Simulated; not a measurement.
CH2AgF2 (charge +1), singlet: a pair in one relaxed arrangement.

The input file, in.yaml:

```yaml
crystal:
  periodic: [false, false, false]
  atoms:
    - {symbol: Ag, position_ang: [-0.054074, 0.088861, -2.487743]}
    - {symbol: F, position_ang: [-0.201310, 1.077291, -0.195272]}
    - {symbol: C, position_ang: [0.013055, -0.021446, 0.600071]}
    - {symbol: F, position_ang: [0.190867, -1.060066, -0.280557]}
    - {symbol: H, position_ang: [0.930533, 0.124241, 1.167923]}
    - {symbol: H, position_ang: [-0.878971, -0.208880, 1.195577]}
basis:
  gaussian: {orbitals: "def2-QZVPPD.json"}
total_charge: 1
correlation: {method: mp2}
```

The basis file named in the input lies beside it (Basis Set Exchange, JSON).

Run by:

```bash
dft run in.yaml --threads 4 --pin off --events-out ev --progress --plain --max-ram 9574MiB
```

Output of the program:

```
Functional definition: HF
  name "HF"
  cite "Fock, Z. Phys. 61, 126 (1930) doi:10.1007/BF01340294"
  parent pbe
  exchange = exact_x
  correlation = 0
2147 factors; integrals over basis functions are off by at most 6.0e-4 eV
mean field evaluation 1: about -10441.7908 eV, gradient 6.4e1 eV
mean field evaluation 2: about -10441.8709 eV, gradient 6.4e1 eV
mean field evaluation 4: about -10447.1528 eV, gradient 2.5e0 eV
mean field evaluation 8: about -10447.1984 eV, gradient 2.4e-1 eV
mean field -10447.19865487 eV, -383.9274692008 hartree, gradient 3.2e-6 eV, S^2 0.000000; 0 other end points of the search recorded, 0 dependent functions left out
3 core orbitals not correlated: weight in the atoms' cores, before any rotation towards them, 1.000 or more for the frozen orbitals, at most 0.000 for the correlated occupied ones
reference -10447.19865487 eV, -383.9274692008 hartree; 19, 19 occupied and 327, 327 virtual orbitals, 2147 factors
second order -38.97131577 eV of doubles, -0.00000000 eV of singles
Total energy: -10486.16997064 eV, -385.3596386396 hartree
```

The lines “mean field evaluation” count trial sets of orbitals through the whole run, from several starts and some on an approximate energy, so they need not fall steadily or lie above the final value.

Hardware: 4 CPU threads of an Arm Neoverse V1, shared host. Wall time 11 s; peak host memory 1.5 GiB.
